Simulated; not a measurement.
Pu2+, 92 electrons, occupied as [Rn] 5f5.75 7p0.25 (fractional occupations, a model configuration).

Calculated with a radial shooting solver on a logarithmic mesh with Libxc functionals: scalar-relativistic Kohn-Sham, PBEsol, spin-polarised, spherical densities, finite nucleus; open shells are filled with parallel spins first (spin-orbit coupling, left out, can overturn this in heavy ions); Fermi nuclear charge, rms radius 5.8948 fm.

Energy parts (eV):
total: -803865.50
kinetic: 952522.73
electron-nucleus: -2040460.80
Hartree: 297225.35
exchange-correlation: -13152.78

Orbitals (lengths in bohr, moments of r in powers of bohr):
orbital,occ.,eigenvalue (eV),<r^2>
1s down,1,-122150.2,0.0002465
1s up,1,-122150.2,0.0002465
2s up,1,-23041.96,0.003671
2s down,1,-23041.94,0.003671
2p up,3,-19017.23,0.003317
2p down,3,-19017.21,0.003317
3s up,1,-5868.390,0.02351
3s down,1,-5867.833,0.02351
3p up,3,-4756.387,0.02541
3p down,3,-4755.806,0.02540
3d up,5,-3819.195,0.02119
3d down,5,-3818.737,0.02119
4s up,1,-1523.348,0.1080
4s down,1,-1522.967,0.1080
4p up,3,-1160.145,0.1267
4p down,3,-1159.814,0.1267
4d up,5,-804.4247,0.1379
4d down,5,-804.0621,0.1378
4f up,7,-431.3908,0.1354
4f down,7,-430.8368,0.1353
5s up,1,-352.1064,0.4579
5s down,1,-350.2644,0.4558
5p up,3,-238.6770,0.5847
5p down,3,-236.2618,0.5814
5d up,5,-121.9487,0.8103
5d down,5,-118.9544,0.8054
6s up,1,-64.9974,2.219
6s down,1,-61.8728,2.257
6p up,3,-37.9782,3.406
6p down,3,-35.5450,3.520
5f up,5.75,-17.8803,2.225
5f down,0,-14.8165,2.436
7p up,0.25,-10.3928,22.15

The highest occupied level is 7p up at -10.393 eV. The configuration is held as typed, so some empty levels lie below it. The electron density at the nucleus is 8.014e+06 e/bohr^3 (large components only). The density falls to 0.001 e/bohr^3 at r = 3.86 bohr. Spin moment in Bohr magnetons: 6.

The calculation behind this took 0.34 s (wall time) on one thread of Arm Neoverse V2. The host was shared, so the time is rough.
